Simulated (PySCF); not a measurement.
## The third ionisation energy along group 16

Calculated with PySCF 2.14 from differences of total energies of unrestricted determinants, without spin-orbit coupling. Values in eV. The last column holds reference values (NIST; (s) semi-empirical, (t) theoretical, else measured). Unmarked ones compare directly (S terms, centres of terms, or small fine structure); those marked * lie between the lowest fine-structure levels and include a spin-orbit shift.

```tsv
element	configurations	MP2 (valence)	SCS-MP2 (valence)	CCSD (valence)	CCSD(T) (valence)	PBE	r2SCAN	reference
O (aug-cc-pVQZ, non-relativistic)	[He] 2s2 2p2 → [He] 2s2 2p1	55.040	54.887	54.819	54.831	55.266	55.598	54.936 (s) *
S (aug-cc-pV(Q+d)Z, non-relativistic)	[Ne] 3s2 3p2 → [Ne] 3s2 3p1	34.682	34.587	34.714	34.752	34.838	35.031	34.86 ± 0.04 (s) *
Se (aug-cc-pVQZ-PP with ECP10MDF, ECP)	[Ar] 3d10 4s2 4p2 → [Ar] 3d10 4s2 4p1	31.433	31.356	31.458	31.485	31.466	31.780	31.697 ± 0.019 *
Te (aug-cc-pVQZ-PP with ECP28MDF, ECP)	[Kr] 4d10 5s2 5p2 → [Kr] 4d10 5s2 5p1	27.344	27.281	27.374	27.397	27.490	27.704	27.84 ± 0.04 *
Po (aug-cc-pVQZ-PP with ECP60MDF, ECP)	[Xe] 4f14 5d10 6s2 6p2 → [Xe] 4f14 5d10 6s2 6p1	25.919	25.861	25.951	25.967	26.116	26.272	27.3 ± 0.7 (s) *
```

For Po a determinant mixes LS terms or the coupling is close to jj, so these rows are model values.

"Valence" correlates the outer s and p shells and, in groups 3 to 12 and the f block, the outer d or f shell, open or full, or the next shell where the ion has no valence electron left; the wider scheme adds the next inner shell.
